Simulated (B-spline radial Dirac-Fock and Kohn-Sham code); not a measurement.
# Photoabsorption cross section of Pa⁴⁺ by shell

System: Pa⁴⁺, 1s2 2s2 2p6 3s2 3p6 3d10 4s2 4p6 4d10 4f14 5s2 5p6 5d10 5f1 6s2 6p6.

Method: the independent-particle Dirac-Slater model, thresholds from Dirac-Fock. Computed with a radial finite-basis atomic code.

Computed thresholds (eV): K 112639.2, L1 21160.2, L2 20359.1, L3 16776.5, M1 5418.5, M2 5057.4, M3 4227.0, M4 3656.7, M5 3489.6, N1 1438.0, N2 1275.4, N3 1058.2, N4 797.8, N5 757.8, N6 413.7, N7 403.7, O1 358.4, O2 293.6, O3 243.5, O4 145.2, O5 137.7, O6 43.16, O7 42.46, P1 90.25, P2 68.71, P3 59.14.

```tsv
photon energy (eV)	total (b)	K (%)	L (%)	M (%)	N (%)	O (%)	P (%)
100	1.246e+06	–	–	–	–	47.7	52.3
400	582100	–	–	–	–	89.2	10.8
600	4.362e+06	–	–	–	90.1	9.1	0.8
1486.9	1.302e+06	–	–	–	89.3	9.9	0.8
1650	1.055e+06	–	–	–	88.8	10.4	0.8
1920	769800	–	–	–	88.1	11.0	0.9
1970	728800	–	–	–	88.0	11.1	0.9
2270	536500	–	–	–	87.3	11.7	1.0
2860	321000	–	–	–	86.2	12.7	1.1
6000	237000	–	–	76.1	19.8	3.7	0.4
8047.8	114400	–	–	75.9	19.7	3.9	0.5
16600	17940	–	–	75.3	19.7	4.3	0.6
17300	38420	–	58.1	31.6	8.3	1.8	0.3
59700	2429	–	75.3	18.4	4.9	1.2	0.2
80000	1104	–	75.4	18.3	4.9	1.2	0.2
```
